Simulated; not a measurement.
Reactions of ClH3O3Si (`O[Si](O)(O)Cl`).

Isolated molecules relaxed with PBE0-D4/def2-TZVP; ΔE leaves out vibrations. CCSD(T)/CBS is the MP2 limit (def2-TZVPP, def2-QZVPP) plus CCSD(T) − MP2 in def2-TZVPP, frozen cores. This one scheme is used for every species, atoms too. Functionals use def2-TZVPP. No spin–orbit coupling; open shells (•) take unrestricted orbitals. Spin–orbit coupling would lower the free atoms: a little for F. Elements past krypton have def2 core potentials. For Sn outer-core shells are correlated without core-valence functions, so the limit isn't a true one: a few kJ/mol of doubt a bond, and 10 to 20 or more in all where bonds break to atoms. Each species was taken in one conformer, which may not be the lowest.

```json
{"reaction": "`O[Si](O)(O)Cl` + `O[SiH](O)C[SiH](O)F` → `O[SiH](F)[Si](O)(O)O` + `O[SiH](O)CCl`", "CCSD(T)/CBS(def2) (kcal/mol)": "58.3"}
{"reaction": "`O[Si](O)(O)Cl` + `[SiH3]`• → `[O][Si](O)(O)Cl`• + SiH₄", "CCSD(T)/CBS(def2) (kcal/mol)": "33.3"}
{"reaction": "`O[Si](O)(O)Cl` + `CNC` → `CN(C)[Si](O)(O)O` + HCl", "CCSD(T)/CBS(def2) (kcal/mol)": "?"}
{"reaction": "`O[Si](O)(O)Cl` + `CN([SiH2]O)[SiH](F)F` → `O[Si](O)(F)Cl` + `CN([SiH2]O)[SiH](O)F`", "CCSD(T)/CBS(def2) (kcal/mol)": "2.2"}
{"reaction": "`O[Si](O)(O)Cl` + `CCS` → `CCS[Si](O)(O)O` + HCl", "CCSD(T)/CBS(def2) (kcal/mol)": "?"}
{"reaction": "`O[Si](O)(O)Cl` + `C=C[SiH](O)Cl` → `O[SiH](Cl)/C=C\\[Si](O)(O)Cl` + H₂O", "CCSD(T)/CBS(def2) (kcal/mol)": "23.0"}
{"reaction": "`O[Si](O)(O)Cl` + `CC(C)[O][Sn][F]` → `O[Si](O)(F)Cl` + `CC(C)[O][Sn][OH]`", "CCSD(T)/CBS(def2) (kcal/mol)": "3.6"}
{"reaction": "`O[Si](O)(O)Cl` + F• → `[O][Si](O)(O)Cl`• + H–F", "CCSD(T)/CBS(def2) (kcal/mol)": "-11.9"}
{"reaction": "`O[Si](O)(O)Cl` + H–F → `O[Si](O)(F)Cl` + H₂O", "CCSD(T)/CBS(def2) (kcal/mol)": "?"}
{"reaction": "`O[Si](O)(O)Cl` + `C=C[Si](N)(N)Cl` → `C=C[Si](O)(O)O` + `N[Si](N)(Cl)Cl`", "CCSD(T)/CBS(def2) (kcal/mol)": "0.4"}
```

(1) Fill in the missing values. (An estimate is asked.)

Largest T1 diagnostic: 0.016, for `CC(C)[O][Sn][F]`.

Answers

(1) The program gave: `O[Si](O)(O)Cl` + `CNC` → `CN(C)[Si](O)(O)O` + HCl: +9.3 kcal/mol; `O[Si](O)(O)Cl` + `CCS` → `CCS[Si](O)(O)O` + HCl: +9.7 kcal/mol; `O[Si](O)(O)Cl` + H–F → `O[Si](O)(F)Cl` + H₂O: -8.6 kcal/mol.

Wall times of runs on species here (2 to 16 atoms): PBE0-D4/def2-TZVPP single point (24 runs), 0.15 to 19 s each on 2 to 4 threads, plus one NVIDIA H100 GPU for 10 of the runs; MP2/def2-QZVPP single point (18 runs), 5.5 to 61 s each on 2 to 4 threads, plus one NVIDIA H100 GPU for 11 of the runs; CCSD(T)/def2-TZVPP single point (24 runs), 0.25 s to 6.3 min each on 2 to 4 threads, plus one NVIDIA H100 GPU for 12 of the runs; PBE0-D4/def2-TZVP vibrational analysis (14 runs), 0.8 s to 4.5 min each on 2 to 4 threads, plus one NVIDIA H100 GPU for 3 of the runs. They ran on various AMD EPYC, Arm Neoverse and Intel Xeon processors (where recorded). Some hosts and some GPUs were shared with other jobs. The program was a development build.
